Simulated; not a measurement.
Born–Oppenheimer molecular dynamics of C$_{2}$H$_{5}$AlFNO (11 atoms, charge 0, multiplicity 1). It starts from a relaxed structure.

Computed with RKS PBE0-D4/6-31G.

* ensemble: NVE (velocity Verlet)
* time step: 0.25 fs
* steps asked: 250
* starting velocities drawn for: 1000 K
* masses: H 10 u
* seed: 983760

First frame:

```xyz
11
Properties=species:S:1:pos:R:3
C -0.423 -1.792 1.060
N -0.383 -0.469 0.442
C 0.554 -0.052 -0.291
F 1.688 -0.887 -0.577
Al 0.592 1.747 -1.122
O -0.758 2.753 -0.820
H -0.507 -1.662 2.143
H 0.449 -2.410 0.831
H -1.332 -2.300 0.723
H 1.773 2.299 -2.028
H -1.587 2.716 -0.339
```

What does the run give?

The run went to its last step.

```yaml
steps_done: 250
time_covered: 62.5 fs
mean_temperature_over_the_second_half: 454 K
spread_of_the_potential_energy_over_the_second_half: 7.8 meV per atom
mean_potential_energy_of_the_second_half_above_the_start: 57.7 meV per atom
```

The conserved energy stayed within 0.045 meV per atom of its start (net change 0.023 meV per atom), so the integration is sound. The temperature averaged 0.45 of the 1000 K drawn at the start: a run that starts near a minimum puts about half its kinetic energy into the potential. A run of 0.062 ps of so small a system gives no equilibrium averages. Limits of this set-up: no polarisation functions.

What happens to the structure?

The same pairs are bonded in the first frame and the last. Pairs count as bonded within 1.25 times the sum of covalent radii (0.12 Å more for H–H). The details hang on the random start.

How do temperature and energy run in time?


```json
{"time (fs)": "0.0", "T (K)": "1000", "potential energy less start (eV)": "0.000", "conserved less start (meV/atom)": "0.00"}
{"time (fs)": "5.0", "T (K)": "590", "potential energy less start (eV)": "0.478", "conserved less start (meV/atom)": "0.05"}
{"time (fs)": "10.0", "T (K)": "577", "potential energy less start (eV)": "0.492", "conserved less start (meV/atom)": "0.01"}
{"time (fs)": "15.0", "T (K)": "366", "potential energy less start (eV)": "0.738", "conserved less start (meV/atom)": "0.04"}
{"time (fs)": "20.0", "T (K)": "643", "potential energy less start (eV)": "0.415", "conserved less start (meV/atom)": "0.01"}
{"time (fs)": "25.0", "T (K)": "394", "potential energy less start (eV)": "0.705", "conserved less start (meV/atom)": "0.04"}
{"time (fs)": "30.0", "T (K)": "518", "potential energy less start (eV)": "0.561", "conserved less start (meV/atom)": "0.01"}
{"time (fs)": "35.0", "T (K)": "316", "potential energy less start (eV)": "0.796", "conserved less start (meV/atom)": "0.04"}
{"time (fs)": "40.0", "T (K)": "432", "potential energy less start (eV)": "0.661", "conserved less start (meV/atom)": "0.02"}
{"time (fs)": "45.0", "T (K)": "412", "potential energy less start (eV)": "0.685", "conserved less start (meV/atom)": "0.03"}
{"time (fs)": "50.0", "T (K)": "525", "potential energy less start (eV)": "0.553", "conserved less start (meV/atom)": "0.02"}
{"time (fs)": "55.0", "T (K)": "467", "potential energy less start (eV)": "0.620", "conserved less start (meV/atom)": "0.03"}
{"time (fs)": "60.0", "T (K)": "552", "potential energy less start (eV)": "0.522", "conserved less start (meV/atom)": "0.03"}
```

Time of the run: 20 min on 1 thread of Arm Neoverse N1, on a shared host, peak memory 0.13 GiB.
